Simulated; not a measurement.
Geometry (Å), basis def2-TZVPD:
```xyz
4

Se    -0.25163     0.14092    -0.01399
F     -1.02436    -1.47660     0.26426
F      0.72849     1.57343    -0.54138
F      1.24648    -0.62919     0.32997
```

Output of a run of the program:

```
WARN dft: RAYON_NUM_THREADS=1 ignored (pool sized by the plan → 1); use --threads N
Functional definition: r2SCAN
integrals: 0.10 GiB planned
1014 factors; their error is unknown
mean field: 0.66 GiB planned
mean field evaluation 1: about -73466.8705 eV, gradient 1.2e2 eV
mean field evaluation 2: about -73304.6544 eV, gradient 3.2e2 eV
mean field evaluation 4: about -73482.7618 eV, gradient 5.5e1 eV
mean field evaluation 8: about -73487.9467 eV, gradient 2.1e-1 eV
mean field evaluation 16: about -73487.9343 eV, gradient 1.0e-3 eV
mean field -73487.93426680 eV, -2700.6317723939 hartree, gradient 2.1e-5 eV, S^2 0.000000; 0 other end points of the search recorded, 0 dependent functions left out
reference -73487.93428696 eV, -2700.6317731347 hartree; 30, 30 occupied and 147, 147 virtual orbitals, 1014 factors
Total energy: -73487.93428696 eV, -2700.6317731347 hartree
```

### Question
Write an input that produces this run.

### Answer
One answer among several that fit: 
Input:
```yaml
crystal:
  periodic: [false, false, false]
  atoms:
    - {symbol: Se, position_ang: [-0.25163197, 0.14091670, -0.01398978]}
    - {symbol: F, position_ang: [-1.02435642, -1.47659625, 0.26426402]}
    - {symbol: F, position_ang: [0.72848531, 1.57343437, -0.54137923]}
    - {symbol: F, position_ang: [1.24648076, -0.62919008, 0.32996550]}
basis:
  gaussian:
    orbitals: def2-TZVPD
hamiltonian:
  xc: {name: r2SCAN}
total_charge: 1
```
